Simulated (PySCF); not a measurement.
# Finite-field polarisability of I (iodine, neutral)

[Kr] 4d10 5s2 5p5, 2P determinant. All numbers are calculated (PySCF 2.14, scalar relativity through the core potential, in aug-cc-pwCVDZ-PP with ECP28MDF (6s5p4d1f, 48 functions)). Frozen: 4s2 4p6 4d10. Energy changes in a uniform field (μhartree):

| axis | F (au) | HF | MP2 | CCSD | CCSD(T) |
| --- | --- | --- | --- | --- | --- |
| x | 0.0027 | -101.186 | -101.252 | -101.718 | -101.989 |
| x | 0.0054 | -404.788 | -405.062 | -406.928 | -408.013 |
| y | 0.0025 | -99.150 | -100.631 | -101.437 | -101.876 |
| y | 0.005 | -396.702 | -402.640 | -405.863 | -407.624 |

By symmetry the remaining axis equals y.

Problem. Derive α along x at CCSD(T) from the two fields.

Solution. With ΔE = −αF²/2 − γF⁴/24, α = −(16 ΔE(F) − ΔE(2F))/(6F²) = 27.98 bohr³.

Problem. And the mean polarisability at each level?

Solution. The components xx, yy, zz at CCSD(T) are 27.98, 32.60, 32.60, the third axis being equal by symmetry to one of the two computed. Means: HF 30.40, MP2 30.72, CCSD 30.94, CCSD(T) 31.06 bohr³. Reference: 32.9 ± 1.3 bohr³ (recommended; Schwerdtfeger and Nagle, table of static dipole polarizabilities (2023 update)).

A double-zeta set is small for polarisabilities.
